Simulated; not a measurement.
# Nudged elastic band run: ClFH4O3Ta

The input (input.yaml):

```yaml
crystal:
  periodic: [false, false, false]
  atoms:
    - { symbol: Ta, position_ang: [-0.240517, -0.160832, 0.11819] }
    - { symbol: F, position_ang: [1.387464, -1.166441, 0.229204] }
    - { symbol: O, position_ang: [0.289424, 0.49688, 1.860432] }
    - { symbol: H, position_ang: [1.126116, 0.120225, 2.198285] }
    - { symbol: Cl, position_ang: [0.487062, 0.786234, -1.899629] }
    - { symbol: O, position_ang: [-1.732237, 1.008225, 0.272178] }
    - { symbol: H, position_ang: [-2.197996, 1.77669, 0.633832] }
    - { symbol: O, position_ang: [-1.274071, -1.761784, 0.015971] }
    - { symbol: H, position_ang: [-2.245538, -1.815896, 0.063063] }
    - { symbol: H, position_ang: [4.563392, -0.102399, 0.074974] }
magnetization:
  spin_polarized: true
  initial_magnetization: 1
basis:
  gaussian: { orbitals: def2-SVP }
hamiltonian:
  xc: pbe
neb:
  order_check: false
  images: 7
  f_tol: 0.05
  max_iterations: 60
  final_atoms:
    - { symbol: Ta, position_ang: [-0.26054378, -0.35113294, 0.32106556] }
    - { symbol: F, position_ang: [2.12857596, 0.63226535, 0.41424508] }
    - { symbol: O, position_ang: [0.13833941, -0.65787239, 2.15963154] }
    - { symbol: H, position_ang: [0.85037519, -0.26584951, 2.69572235] }
    - { symbol: Cl, position_ang: [0.78461669, -0.42252786, -1.87796337] }
    - { symbol: O, position_ang: [-0.48273377, 1.56723735, 0.26570255] }
    - { symbol: H, position_ang: [-1.33274877, 2.03449892, 0.33652839] }
    - { symbol: O, position_ang: [-1.41693416, -1.83075761, 0.02968223] }
    - { symbol: H, position_ang: [-2.33471528, -1.99170201, -0.2421786] }
    - { symbol: H, position_ang: [2.08886751, 0.4667427, -0.53593574] }
  initial_path:
    images:
      - { positions_ang: [[-0.240517, -0.160832, 0.11819], [1.387464, -1.166441, 0.229204], [0.289424, 0.49688, 1.860432], [1.126116, 0.120225, 2.198285], [0.487062, 0.786234, -1.899629], [-1.732237, 1.008225, 0.272178], [-2.197996, 1.77669, 0.633832], [-1.274071, -1.761784, 0.015971], [-2.245538, -1.815896, 0.063063], [4.563392, -0.102399, 0.074974]] }
      - { positions_ang: [[-0.17938152, -0.12059371, 0.08860912], [1.58655756, -0.87237672, 0.17857684], [0.21186044, 0.37241516, 1.90025231], [0.77569437, -0.13975288, 2.23701464], [0.37390077, 0.59004221, -2.04220829], [-1.55259757, 1.19239672, 0.20120695], [-2.02372658, 1.79672075, 0.69183053], [-1.20507773, -1.75975125, 0.00862308], [-2.09760819, -1.80520946, 0.23593691], [4.27347745, -0.07298881, 0.06665792]] }
      - { positions_ang: [[-0.11824605, -0.08035542, 0.05902823], [1.78565113, -0.57831244, 0.12794967], [0.13429689, 0.24795031, 1.94007262], [0.42527273, -0.39973077, 2.27574428], [0.26073954, 0.39385042, -2.18478759], [-1.37295815, 1.37656844, 0.13023591], [-1.84945715, 1.8167515, 0.74982905], [-1.13608446, -1.7577185, 0.00127517], [-1.94967838, -1.79452293, 0.40881082], [3.9835629, -0.04357863, 0.05834183]] }
      - { positions_ang: [[-0.05711057, -0.04011714, 0.02944735], [1.98474469, -0.28424816, 0.07732251], [0.05673333, 0.12348547, 1.97989294], [0.0748511, -0.65970865, 2.31447392], [0.14757831, 0.19765864, -2.32736688], [-1.19331872, 1.56074017, 0.05926486], [-1.67518773, 1.83678226, 0.80782758], [-1.0670912, -1.75568575, -0.00607275], [-1.80174856, -1.78383639, 0.58168473], [3.69364835, -0.01416844, 0.05002575]] }
      - { positions_ang: [[0.00402491, 0.00012115, -0.00013353], [2.18383825, 0.00981612, 0.02669534], [-0.02083022, -0.00097938, 2.01971325], [-0.27557053, -0.91968654, 2.35320356], [0.03441707, 0.00146685, -2.46994618], [-1.0136793, 1.74491189, -0.01170618], [-1.5009183, 1.85681301, 0.86582611], [-0.99809793, -1.75365299, -0.01342067], [-1.65381875, -1.77314986, 0.75455863], [3.4037338, 0.01524175, 0.04170967]] }
      - { positions_ang: [[-0.06211726, -0.08769237, 0.08016624], [2.17002268, 0.16542843, 0.12358278], [0.01896219, -0.16520263, 2.05469282], [0.0059159, -0.75622728, 2.43883326], [0.22196698, -0.10453183, -2.32195048], [-0.88094291, 1.70049325, 0.057646], [-1.45887592, 1.90123449, 0.73350168], [-1.10280699, -1.77292915, -0.00264494], [-1.82404288, -1.82778789, 0.50537432], [3.07501722, 0.12811698, -0.10270169]] }
      - { positions_ang: [[-0.12825944, -0.1755059, 0.16046601], [2.15620711, 0.32104073, 0.22047021], [0.0587546, -0.32942589, 2.0896724], [0.28740233, -0.59276802, 2.52446296], [0.40951688, -0.21053051, -2.17395477], [-0.74820653, 1.65607462, 0.12699819], [-1.41683353, 1.94565596, 0.60117725], [-1.20751605, -1.7922053, 0.00813078], [-1.99426701, -1.88242593, 0.25619002], [2.74630065, 0.24099222, -0.24711304]] }
      - { positions_ang: [[-0.19440161, -0.26331942, 0.24076579], [2.14239153, 0.47665304, 0.31735765], [0.098547, -0.49364914, 2.12465197], [0.56888876, -0.42930877, 2.61009265], [0.59706678, -0.31652918, -2.02595907], [-0.61547015, 1.61165599, 0.19635037], [-1.37479115, 1.99007744, 0.46885282], [-1.3122251, -1.81148145, 0.01890651], [-2.16449115, -1.93706397, 0.00700571], [2.41758408, 0.35386746, -0.39152439]] }
      - { positions_ang: [[-0.26054378, -0.35113294, 0.32106556], [2.12857596, 0.63226535, 0.41424508], [0.13833941, -0.65787239, 2.15963154], [0.85037519, -0.26584951, 2.69572235], [0.78461669, -0.42252786, -1.87796337], [-0.48273377, 1.56723735, 0.26570255], [-1.33274877, 2.03449892, 0.33652839], [-1.41693416, -1.83075761, 0.02968223], [-2.33471528, -1.99170201, -0.2421786], [2.08886751, 0.4667427, -0.53593574]] }
```

Launched with:

```bash
$ dft run input.yaml --threads 4 --pin off --max-ram 5120MiB --backend cpu --events-out ev --progress --plain --runs-dir out
```

Output, in part (warnings, iteration lines):

```
NEB end point (image 0): max|allowed force component| = 2.098e-2 eV/Å (the criterion of neb.relax_end_points is 1.000e-2)
NEB end point (image 8): max|allowed force component| = 1.553e-2 eV/Å (the criterion of neb.relax_end_points is 1.000e-2)
NEB iter   1: max|band force component| = 8.994e1 eV/Å  barrier→ = 17.0524 eV  barrier← = 17.1570 eV  Δτ_max = 0.2000 Å  (556 SCF iters)
NEB iter   2: max|band force component| = 1.264e1 eV/Å  barrier→ = 1.4489 eV  barrier← = 1.5535 eV  Δτ_max = 0.2000 Å  (283 SCF iters)
NEB iter   3: max|band force component| = 7.691e0 eV/Å  barrier→ = 1.2673 eV  barrier← = 1.3720 eV  Δτ_max = 0.2000 Å  (269 SCF iters)
NEB iter   4: max|band force component| = 2.336e0 eV/Å  barrier→ = 1.1943 eV  barrier← = 1.2990 eV  Δτ_max = 0.1896 Å  (258 SCF iters)
NEB iter   5: max|band force component| = 9.407e-1 eV/Å  barrier→ = 1.1360 eV  barrier← = 1.2407 eV  Δτ_max = 0.2000 Å  (263 SCF iters)
NEB iter   6: max|band force component| = 1.018e0 eV/Å  barrier→ = 1.0516 eV  barrier← = 1.1563 eV  Δτ_max = 0.1022 Å  (262 SCF iters)
NEB iter   7: max|band force component| = 5.868e-1 eV/Å  barrier→ = 0.8576 eV  barrier← = 0.9622 eV  Δτ_max = 0.1011 Å  (252 SCF iters)
NEB iter   8: max|band force component| = 5.919e-1 eV/Å  barrier→ = 0.7562 eV  barrier← = 0.8609 eV  Δτ_max = 0.0503 Å  (248 SCF iters)
NEB iter   9: max|band force component| = 5.959e-1 eV/Å  barrier→ = 0.7393 eV  barrier← = 0.8439 eV  CI = image 4  Δτ_max = 0.1026 Å  (238 SCF iters)
NEB iter  10: max|band force component| = 7.148e-1 eV/Å  barrier→ = 0.8621 eV  barrier← = 0.9667 eV  CI = image 4  Δτ_max = 0.1007 Å  (247 SCF iters)
NEB iter  11: max|band force component| = 1.068e0 eV/Å  barrier→ = 0.8460 eV  barrier← = 0.9507 eV  CI = image 4  Δτ_max = 0.0510 Å  (241 SCF iters)
NEB iter  12: max|band force component| = 7.480e-1 eV/Å  barrier→ = 0.8334 eV  barrier← = 0.9381 eV  CI = image 4  Δτ_max = 0.1005 Å  (232 SCF iters)
NEB iter  13: max|band force component| = 8.875e-1 eV/Å  barrier→ = 0.8155 eV  barrier← = 0.9201 eV  CI = image 4  Δτ_max = 0.2000 Å  (241 SCF iters)
NEB iter  14: max|band force component| = 1.012e0 eV/Å  barrier→ = 0.8577 eV  barrier← = 0.9624 eV  CI = image 4  Δτ_max = 0.1016 Å  (259 SCF iters)
NEB iter  15: max|band force component| = 1.002e0 eV/Å  barrier→ = 0.7386 eV  barrier← = 0.8433 eV  CI = image 4  Δτ_max = 0.2000 Å  (251 SCF iters)
NEB iter  16: max|band force component| = 9.864e-1 eV/Å  barrier→ = 0.7572 eV  barrier← = 0.8619 eV  CI = image 4  Δτ_max = 0.2000 Å  (253 SCF iters)
NEB iter  17: max|band force component| = 8.829e-1 eV/Å  barrier→ = 0.9482 eV  barrier← = 1.0528 eV  CI = image 4  Δτ_max = 0.2000 Å  (247 SCF iters)
NEB iter  18: max|band force component| = 5.010e-1 eV/Å  barrier→ = 0.9875 eV  barrier← = 1.0922 eV  CI = image 4  Δτ_max = 0.1973 Å  (254 SCF iters)
NEB iter  19: max|band force component| = 2.673e-1 eV/Å  barrier→ = 0.9371 eV  barrier← = 1.0418 eV  CI = image 4  Δτ_max = 0.1996 Å  (258 SCF iters)
NEB iter  20: max|band force component| = 2.568e-1 eV/Å  barrier→ = 0.9106 eV  barrier← = 1.0152 eV  CI = image 4  Δτ_max = 0.2000 Å  (264 SCF iters)
NEB iter  21: max|band force component| = 4.507e-1 eV/Å  barrier→ = 0.8694 eV  barrier← = 0.9741 eV  CI = image 4  Δτ_max = 0.1003 Å  (271 SCF iters)
NEB iter  22: max|band force component| = 5.511e-1 eV/Å  barrier→ = 0.8298 eV  barrier← = 0.9344 eV  CI = image 4  Δτ_max = 0.0502 Å  (250 SCF iters)
NEB iter  23: max|band force component| = 3.674e-1 eV/Å  barrier→ = 0.7978 eV  barrier← = 0.9025 eV  CI = image 4  Δτ_max = 0.1002 Å  (236 SCF iters)
NEB iter  24: max|band force component| = 6.387e-1 eV/Å  barrier→ = 0.6966 eV  barrier← = 0.8012 eV  CI = image 4  Δτ_max = 0.1865 Å  (245 SCF iters)
NEB iter  25: max|band force component| = 8.706e-1 eV/Å  barrier→ = 0.4519 eV  barrier← = 0.5566 eV  CI = image 4  Δτ_max = 0.0944 Å  (254 SCF iters)
NEB iter  26: max|band force component| = 1.475e0 eV/Å  barrier→ = 0.3755 eV  barrier← = 0.4802 eV  CI = image 4  Δτ_max = 0.0469 Å  (250 SCF iters)
NEB iter  27: max|band force component| = 1.277e0 eV/Å  barrier→ = 0.3083 eV  barrier← = 0.4130 eV  CI = image 4  Δτ_max = 0.0938 Å  (237 SCF iters)
NEB iter  28: max|band force component| = 2.322e0 eV/Å  barrier→ = 0.2550 eV  barrier← = 0.3596 eV  CI = image 5  Δτ_max = 0.1982 Å  (247 SCF iters)
NEB iter  29: max|band force component| = 6.984e-1 eV/Å  barrier→ = 0.3144 eV  barrier← = 0.4191 eV  CI = image 4  Δτ_max = 0.2000 Å  (254 SCF iters)
NEB iter  30: max|band force component| = 2.254e0 eV/Å  barrier→ = 0.2966 eV  barrier← = 0.4013 eV  CI = image 5  Δτ_max = 0.1007 Å  (261 SCF iters)
NEB iter  31: max|band force component| = 1.905e0 eV/Å  barrier→ = 0.3021 eV  barrier← = 0.4068 eV  CI = image 5  Δτ_max = 0.1984 Å  (248 SCF iters)
NEB iter  32: max|band force component| = 1.209e0 eV/Å  barrier→ = 0.3098 eV  barrier← = 0.4144 eV  CI = image 4  Δτ_max = 0.2000 Å  (244 SCF iters)
NEB iter  33: max|band force component| = 1.935e0 eV/Å  barrier→ = 0.2945 eV  barrier← = 0.3992 eV  CI = image 5  Δτ_max = 0.2000 Å  (255 SCF iters)
NEB iter  34: max|band force component| = 1.313e0 eV/Å  barrier→ = 0.2700 eV  barrier← = 0.3747 eV  CI = image 5  Δτ_max = 0.1987 Å  (259 SCF iters)
NEB iter  35: max|band force component| = 1.180e0 eV/Å  barrier→ = 0.2575 eV  barrier← = 0.3621 eV  CI = image 5  Δτ_max = 0.2000 Å  (265 SCF iters)
NEB iter  36: max|band force component| = 3.473e0 eV/Å  barrier→ = 0.2556 eV  barrier← = 0.3603 eV  CI = image 3  Δτ_max = 0.1999 Å  (258 SCF iters)
NEB iter  37: max|band force component| = 2.957e0 eV/Å  barrier→ = 0.5067 eV  barrier← = 0.6114 eV  CI = image 3  Δτ_max = 0.2000 Å  (262 SCF iters)
NEB iter  38: max|band force component| = 2.891e0 eV/Å  barrier→ = 0.5928 eV  barrier← = 0.6975 eV  CI = image 3  Δτ_max = 0.2000 Å  (265 SCF iters)
NEB iter  39: max|band force component| = 3.022e0 eV/Å  barrier→ = 0.7363 eV  barrier← = 0.8410 eV  CI = image 3  Δτ_max = 0.2000 Å  (256 SCF iters)
NEB iter  40: max|band force component| = 2.526e0 eV/Å  barrier→ = 0.7347 eV  barrier← = 0.8394 eV  CI = image 3  Δτ_max = 0.2000 Å  (262 SCF iters)
NEB iter  41: max|band force component| = 2.683e0 eV/Å  barrier→ = 0.6644 eV  barrier← = 0.7691 eV  CI = image 3  Δτ_max = 0.1013 Å  (268 SCF iters)
NEB iter  42: max|band force component| = 3.048e0 eV/Å  barrier→ = 0.6143 eV  barrier← = 0.7190 eV  CI = image 4  Δτ_max = 0.2000 Å  (258 SCF iters)
NEB iter  43: max|band force component| = 1.244e0 eV/Å  barrier→ = 0.5866 eV  barrier← = 0.6912 eV  CI = image 3  Δτ_max = 0.2000 Å  (272 SCF iters)
NEB iter  44: max|band force component| = 3.723e0 eV/Å  barrier→ = 0.6260 eV  barrier← = 0.7306 eV  CI = image 4  Δτ_max = 0.2000 Å  (267 SCF iters)
NEB iter  45: max|band force component| = 3.238e0 eV/Å  barrier→ = 0.5176 eV  barrier← = 0.6223 eV  CI = image 4  Δτ_max = 0.2000 Å  (267 SCF iters)
NEB iter  46: max|band force component| = 2.660e0 eV/Å  barrier→ = 0.4902 eV  barrier← = 0.5949 eV  CI = image 3  Δτ_max = 0.2000 Å  (276 SCF iters)
NEB iter  47: max|band force component| = 4.365e0 eV/Å  barrier→ = 0.6315 eV  barrier← = 0.7362 eV  CI = image 4  Δτ_max = 0.2000 Å  (262 SCF iters)
NEB iter  48: max|band force component| = 2.524e0 eV/Å  barrier→ = 0.4715 eV  barrier← = 0.5761 eV  CI = image 3  Δτ_max = 0.2000 Å  (277 SCF iters)
NEB iter  49: max|band force component| = 4.482e0 eV/Å  barrier→ = 0.6027 eV  barrier← = 0.7074 eV  CI = image 4  Δτ_max = 0.1994 Å  (276 SCF iters)
NEB iter  50: max|band force component| = 1.041e0 eV/Å  barrier→ = 0.4996 eV  barrier← = 0.6042 eV  CI = image 3  Δτ_max = 0.2000 Å  (266 SCF iters)
NEB iter  51: max|band force component| = 1.283e0 eV/Å  barrier→ = 0.3676 eV  barrier← = 0.4722 eV  CI = image 3  Δτ_max = 0.1013 Å  (276 SCF iters)
NEB iter  52: max|band force component| = 7.746e-1 eV/Å  barrier→ = 0.2706 eV  barrier← = 0.3752 eV  CI = image 3  Δτ_max = 0.1008 Å  (292 SCF iters)
NEB iter  53: max|band force component| = 5.832e-1 eV/Å  barrier→ = 0.2253 eV  barrier← = 0.3299 eV  CI = image 3  Δτ_max = 0.1026 Å  (268 SCF iters)
NEB iter  54: max|band force component| = 4.277e0 eV/Å  barrier→ = 0.2162 eV  barrier← = 0.3209 eV  CI = image 4  Δτ_max = 0.2000 Å  (262 SCF iters)
NEB iter  55: max|band force component| = 3.343e0 eV/Å  barrier→ = 0.2018 eV  barrier← = 0.3065 eV  CI = image 4  Δτ_max = 0.2000 Å  (269 SCF iters)
NEB iter  56: max|band force component| = 1.460e0 eV/Å  barrier→ = 0.2480 eV  barrier← = 0.3526 eV  CI = image 3  Δτ_max = 0.2000 Å  (260 SCF iters)
NEB iter  57: max|band force component| = 3.819e0 eV/Å  barrier→ = 0.1271 eV  barrier← = 0.2317 eV  CI = image 7  Δτ_max = 0.2000 Å  (269 SCF iters)
NEB iter  58: max|band force component| = 1.240e0 eV/Å  barrier→ = 0.2187 eV  barrier← = 0.3234 eV  CI = image 3  Δτ_max = 0.2000 Å  (274 SCF iters)
NEB iter  59: max|band force component| = 3.366e0 eV/Å  barrier→ = 0.1678 eV  barrier← = 0.2724 eV  CI = image 7  Δτ_max = 0.1998 Å  (258 SCF iters)
NEB iter  60: max|band force component| = 6.848e-1 eV/Å  barrier→ = 0.2029 eV  barrier← = 0.3075 eV  CI = image 3  Δτ_max = 0.1939 Å  (275 SCF iters)
Error: NEB band did not converge after 60 iterations: max|band force component| = 6.85e-1 eV/Å (threshold 5.0e-2); raise `neb.max_iterations` in a new run, which can start from the last band evaluated (`neb.initial_path`, with `crystal.atoms` and `neb.final_atoms` set to its first and last images), …
```

It did not converge within its limit. The band didn't meet its force threshold, so its energies are provisional: the largest band force was still 0.68 eV/Å, and over the last iterations the top moved between 0.17 and 0.22 eV. Neighbouring images lie up to 2.9 Å apart, so the band is torn or far too coarse. Inner images lie below an end point, which means an intermediate or an end that isn't the lowest structure nearby.

Final band (atoms are numbered from 1 in the order of the input):

```tsv
image	path coordinate (Å)	energy (eV)	F2–H10 (Å)
0	0.00	0.000	3.35
1	2.86	0.027	4.77
2	5.72	0.019	5.17
3	8.57	0.203	4.48
4	10.38	0.059	4.50
5	12.19	-0.094	3.05
6	14.00	-0.170	1.64
7	15.80	0.162	0.99
8	17.62	-0.105	0.97
```

Run time: 39 min on 4 threads of Intel(R) Xeon(R) Processor @ 2.50GHz (Skylake/Cascade Lake), on a shared host, peak memory 0.3 GiB.
